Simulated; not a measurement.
Reactions of BH$_{5}$OSSi (`BO[SiH2]S`).

Gas-phase electronic energies from the program, PBE0-D4/def2-TZVP geometries. CCSD(T)/CBS is the MP2 limit (def2-TZVPP, def2-QZVPP) plus CCSD(T) − MP2 in def2-TZVPP, frozen cores. This one scheme is used for every species. Functionals use def2-TZVPP. Elements past krypton have def2 core potentials. For Ge, Se, Te outer-core shells are correlated without core-valence functions, which leaves a few kJ/mol of doubt a bond. Scalar relativity is left out up to krypton. Each species was taken in one conformer, which may not be the lowest. Close contacts that the SMILES don't draw, and that count in the energies: S···Al 2.57 Å in `C=[C]([AlH2])[SiH2]S`.

| reaction | r2SCAN-D4 (kJ/mol) | MP2/CBS(def2) (kJ/mol) | B2PLYP (kJ/mol) |
| --- | --- | --- | --- |
| `BO[SiH2]S` + H₂S → `S[SiH2]S` + `BO` | 28 | 29 | 35 |
| `BO[SiH2]S` + `C=[CH][AlH2]` → `C=[C]([AlH2])[SiH2]S` + `BO` | 51 | 58 | 70 |
| `BO[SiH2]S` + `C[SeH]` → `C[Se][SiH2]S` + `BO` | 17 | 13 | 26 |
| `BO[SiH2]S` + `N[SiH2][TeH]` → `B[Te][SiH2]N` + `O[SiH2]S` | 58 | 53 | 66 |
| `BO[SiH2]S` + `C[SiH2]S[SiH3]` → `BS[SiH2]C` + `[SiH3]O[SiH2]S` | 0 | 0 | -1 |
| `BO[SiH2]S` + `F[SiH]1[CH2][GeH2]1` → `BO[SiH2]F` + `S[SiH]1[CH2][GeH2]1` | -21 | -27 | -21 |

Task: Give the CCSD(T)/CBS values in the same order. (An estimate is asked.)

Result: The calculation gave: 32, 61, 19, 58, 0, -24 kJ/mol.

Largest T1 diagnostic: 0.014, for `B[Te][SiH2]N`.

Wall-clock times of runs on species here (3 to 12 atoms): PBE0-D4/def2-TZVPP single point (17 runs), 0.25 to 4.7 s each; PBE0-D4/def2-TZVP vibrational analysis (14 runs), 2.9 s to 3.7 min each. They ran on 2 to 4 threads of various AMD EPYC, Arm Neoverse and Intel Xeon processors (where recorded). Some hosts were shared with other jobs. The program was a development build.
